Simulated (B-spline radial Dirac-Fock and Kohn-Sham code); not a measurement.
## Electron momentum distribution of At²⁴⁺: Compton profiles

System: the At²⁴⁺ ion, configuration [Kr] 4d10 4f14 5s1.

Model: the impulse approximation on Dirac-Fock densities. Program: a radial atomic solver. pz is in atomic units of momentum; subshell profiles are per electron, for a selection of subshells; open shells are spread over both j values by their weights.

| pz | J total | J 2s1/2 | J 3s1/2 | J 4d3/2 | J 5s1/2 |
| --- | --- | --- | --- | --- | --- |
| 0 | 3.257 | 0.0299 | 0.0654 | 0.0659 | 0.239 |
| 0.3 | 3.247 | 0.0299 | 0.0653 | 0.0659 | 0.232 |
| 0.4 | 3.240 | 0.0299 | 0.0652 | 0.0659 | 0.227 |
| 0.5 | 3.231 | 0.0299 | 0.0651 | 0.0659 | 0.220 |
| 0.6 | 3.220 | 0.0298 | 0.0649 | 0.0659 | 0.212 |
| 0.8 | 3.194 | 0.0298 | 0.0645 | 0.0659 | 0.194 |
| 1 | 3.163 | 0.0298 | 0.0641 | 0.0659 | 0.172 |
| 1.2 | 3.128 | 0.0297 | 0.0635 | 0.0659 | 0.150 |
| 1.4 | 3.090 | 0.0297 | 0.0628 | 0.0659 | 0.127 |
| 1.6 | 3.052 | 0.0296 | 0.0620 | 0.0659 | 0.106 |
| 1.8 | 3.013 | 0.0295 | 0.0611 | 0.0658 | 0.0864 |
| 2 | 2.974 | 0.0294 | 0.0602 | 0.0657 | 0.0702 |
| 2.5 | 2.879 | 0.0292 | 0.0574 | 0.0653 | 0.0433 |
| 3 | 2.783 | 0.0289 | 0.0542 | 0.0643 | 0.0328 |
| 4 | 2.552 | 0.0282 | 0.0469 | 0.0600 | 0.0307 |
| 5 | 2.256 | 0.0272 | 0.0391 | 0.0519 | 0.0241 |
| 7 | 1.618 | 0.0249 | 0.0244 | 0.0301 | 0.00660 |
| 10 | 0.9559 | 0.0207 | 0.0104 | 0.00821 | 0.00393 |
| 15 | 0.4719 | 0.0134 | 0.00506 | 0.00247 | 0.000978 |
| 20 | 0.2660 | 0.00752 | 0.00474 | 0.00219 | 0.000375 |
| 30 | 0.1048 | 0.00190 | 0.00165 | 0.000698 | 0.000193 |
| 40 | 0.04955 | 0.000791 | 0.000335 | 0.000167 | 3.65e-05 |
| 60 | 0.01608 | 0.000689 | 0.000158 | 1.24e-05 | 1.15e-05 |
| 100 | 0.003593 | 0.000273 | 6.91e-05 | < 1e-6 | 5.28e-06 |

J(0) = 3.257. The 4f7/2 subshell gives the largest part, 13 %.

Mean momentum ⟨p⟩ by subshell (a.u.): 1s1/2 96.3, 2s1/2 34.3, 2p1/2 44.9, 2p3/2 37.7, 3s1/2 17.2, 3p1/2 20.5, 3p3/2 18.4, 3d3/2 22.1, 3d5/2 21.4, 4s1/2 9.11, 4p1/2 10.3, 4p3/2 9.40, 4d3/2 10.5, 4d5/2 10.3, 4f5/2 11.1, 4f7/2 11.0, 5s1/2 5.08.

Values without a named source are computed, but for edge energies of neutral atoms, which are taken from tables.
